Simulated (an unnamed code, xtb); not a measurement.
One start relaxed at several levels (xtb for GFN2-xTB, else the unnamed code in def2-TZVP; the unnamed code runs unrestricted): H9Si4 (intended: SMILES [SiH3][Si]([SiH3])[SiH3]), torsions set: Si1-Si2-Si3-H8 = -60 deg, Si1-Si2-Si4-H11 = 90 deg.

```xyz
13

Si    -2.0592    -0.1144     0.9283
Si    -0.1397    -0.2578    -0.3596
Si     0.4851     1.7098    -1.4066
Si     1.5516    -1.6511     0.3947
H     -3.2683    -0.2189     0.1019
H     -2.1992     1.1430     1.6739
H     -2.1370    -1.1890     1.9243
H     -0.5699     2.1784    -2.3116
H      1.6970     1.5322    -2.2115
H      0.7569     2.8440    -0.5110
H      1.4361    -3.0254    -0.1047
H      1.5499    -1.7535     1.8577
H      2.8965    -1.1974     0.0239
```
Charge 0, spin multiplicity 2.

Bonds are judged by distance (1.2 times the sum of covalent radii, 1.32 for bridging hydrogen, 1.5 where pieces are held stiffly; atoms across a flat four-ring of two O, N, S or halogen bridges, and doubly bridged s-block atoms, are not joined).

The multiplicity alone is fixed; the levels may sit in different spatial states.

```
level         first stationary point  lowering from it (kcal/mol)  final structure  point group  Si–Si bonds (Å)  Si–H bonds (Å)  lowest mode (cm⁻¹)  rough cost (core-s, shared machine)
------------  ----------------------  ---------------------------  ---------------  -----------  ---------------  --------------  ------------------  -----------------------------------
GFN2-xTB                     minimum                          0.0       same bonds          C3v            2.316  1.467 to 1.470                  41                                    -
PBE                          minimum                          0.0       same bonds          C3v            2.336  1.497 to 1.500                  58                                  700
B3LYP (VWN5)                 minimum                          0.0       same bonds          C3v   2.340 to 2.341  1.484 to 1.487                  58                                 1000
```

GFN2-xTB: This xTB method has no spin polarisation; the multiplicity only sets the occupations.
PBE, B3LYP (VWN5): At the end point <S²> = 0.75.
